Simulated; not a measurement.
Species: CF, charge 1, multiplicity 1. 
Structure (B3LYP-D3(BJ)/def2-TZVP minimum search):
```
C
F 1 1.1559
```
Charge +1, spin multiplicity 1.

Basis-set convergence of Hartree-Fock and MP2 correlation energies (hartree) with the program. Correlated levels leave the core frozen; radicals and triplets are spin-unrestricted; no spin-orbit term is included. No relativistic terms.

```json
[
 {"basis": "aug-cc-pVDZ", "functions": "46", "E(HF)": "-136.85870", "E(corr, MP2)": "-0.28770"},
 {"basis": "aug-cc-pVTZ", "functions": "92", "E(HF)": "-136.90117", "E(corr, MP2)": "-0.35476"},
 {"basis": "aug-cc-pVQZ", "functions": "160", "E(HF)": "-136.91121", "E(corr, MP2)": "-0.38033"}
]
```

Question: Extrapolate the correlation energy of the two largest sets (X = 3 and 4) as X^-3.

Answer: E(corr) = (64·(-0.38033) - 27·(-0.35476))/37 = -0.3990 Eh, an estimate of the basis-set limit. The largest set recovers 95.3 % of it.
